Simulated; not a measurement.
Computed with an electronic-structure code on PBE0-D4/def2-TZVP structures; ΔE is electronic, products minus reactants. CBS: MP2 limit from def2 TZ/QZ plus the TZ coupled-cluster correction, frozen cores. DFT in def2-TZVPP. For Br, Se outer-core shells are correlated without core-valence functions, which leaves a few kJ/mol of doubt a bond. Scalar relativity is left out up to krypton. Each species was taken in one conformer, which may not be the lowest.

`NC[Se][SiH3]` + `O[SiH](O)Br` → `NC[SeH]` + `O[SiH](Br)O[SiH3]`  (redistribution)

`NC[Se][SiH3]`:

Cartesian coordinates in Å:
```
N -1.057 0.827 -0.279
C 0.274 1.134 -0.730
Se 1.286 -0.530 -1.028
Si 0.472 -1.531 0.849
H -1.609 0.403 -1.014
H -1.538 1.653 0.056
H 0.348 1.683 -1.676
H 0.793 1.699 0.044
H 0.556 -0.603 2.005
H -0.909 -2.050 0.705
H 1.383 -2.685 1.070
```

`O[SiH](O)Br`:

Cartesian coordinates in Å:
```
O 0.997 0.379 -1.181
Si 0.249 -0.276 0.100
O -1.347 -0.416 -0.202
Br 0.474 0.984 1.927
H 0.666 1.208 -1.531
H 0.915 -1.561 0.353
H -1.954 -0.318 0.533
```

`NC[SeH]`:

Z-matrix (Å, degrees):
```
C
Se 1 1.960
N 1 1.440 2 112.2
H 1 1.091 2 104.7 3 -118.3
H 1 1.095 2 105.8 3 127.9
H 2 1.469 1 95.0 3 -92.8
H 3 1.012 1 111.3 2 65.6
H 3 1.014 1 110.6 2 -174.1
```

`O[SiH](Br)O[SiH3]`:

Z-matrix (Å, degrees):
```
Si
Br 1 2.228
O 1 1.616 2 107.5
O 1 1.623 2 109.8 3 122.8
H 1 1.468 2 109.6 3 -120.2
Si 3 1.645 1 145.6 2 1.0
H 4 0.959 1 119.3 2 -48.7
H 6 1.484 3 109.9 1 64.7
H 6 1.483 3 110.2 1 -56.2
H 6 1.482 3 107.3 1 -176.0
```

Task: Is it downhill or uphill in electronic energy at CCSD(T)/CBS, and by how much? (Estimate.)

Result: The calculation gave: Downhill: ΔE = -0.36 eV.

Task: What do these levels give: PBE-D4, BLYP-D4, ωB97X-V, PBE, CCSD/def2-SVP, HF/def2-TZVPP? (An estimate is asked.)

Result: the program gave: PBE-D4 -0.18, BLYP-D4 -0.36, ωB97X-V -0.36, PBE -0.20, CCSD/def2-SVP -0.35, HF/def2-TZVPP -0.60 eV.

Task: What do rigid-rotor, harmonic-oscillator terms from PBE0-D4/def2-TZVP frequencies (298.15 K, 1 bar) make of the CCSD(T)/CBS value? (An estimate is asked.)

Result: The calculation gave: ΔZPE = -0.07 eV, ΔH = -0.41 eV, ΔS = 28 J/(mol·K), ΔG = -0.50 eV. Modes under 50 cm⁻¹ make the entropy rough.

Largest T1 diagnostic among the species: 0.010.

In def2-TZVPP, CCSD(T) changes the Hartree–Fock value by +0.22 eV (the triples alone add +0.04 eV) and MP2 changes it by +0.26 eV. At CCSD(T), def2-SVP lies +0.03 eV from the extrapolated value and def2-TZVPP −0.02 eV.

Wall times of runs on species here (7 to 11 atoms): BLYP-D4/def2-TZVPP single point (4 runs), 1.9 to 2.4 s each; PBE-D4/def2-TZVPP single point (4 runs), 2.6 to 2.9 s each; CCSD(T)/def2-SVP single point (4 runs), 4.3 to 8.5 s each; wB97X-V/def2-TZVPP single point (4 runs), 7.5 to 9 s each; CCSD(T)/def2-TZVPP single point (4 runs), 82 s to 3.7 min each; PBE0-D4/def2-TZVP vibrational analysis (4 runs), 1.9 to 3 min each. They ran on 2 to 4 threads of various AMD EPYC and Arm Neoverse processors (where recorded). Some hosts were shared with other jobs. The program was a development build.
